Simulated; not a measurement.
Reaction (isomerisation): `C[SiH2]C1=C(F)C1` → `C=C=C[SiH](C)F`

Isolated molecules relaxed with PBE0-D4/def2-TZVP; ΔE leaves out vibrations. CCSD(T)/CBS adds triple-zeta CCSD(T) − MP2 to the extrapolated MP2 energy (def2 sets, frozen cores). One conformer a species, not always the lowest.

```
           species  CCSD(T)/CBS(def2) energy (Eh)
`C[SiH2]C1=C(F)C1`                     -545.20301
  `C=C=C[SiH](C)F`                     -545.32407
```

(1) Work out ΔE.

Largest T1 diagnostic among the species: 0.012.

Results:

(1) ΔE = (-545.32407) − (-545.20301) = -0.12106 Eh = -317.8 kJ/mol.

In def2-TZVPP, CCSD(T) changes the Hartree–Fock value by +19.9 kJ/mol (the triples alone add +3.0 kJ/mol) and MP2 changes it by +23.1 kJ/mol. From PBE to PBE0 (25 % exact exchange), in def2-TZVPP and without D4, ΔE moves by −3.7 kJ/mol.

Wall times of runs on species here (13 atoms): PBE0-D4/def2-TZVPP single point (2 runs), 3.1 to 4 s each; CCSD(T)/def2-TZVPP single point (2 runs), 12 to 17 min each. They ran on 4 threads of Arm Neoverse V2. The hosts were shared, and the program was a development build.
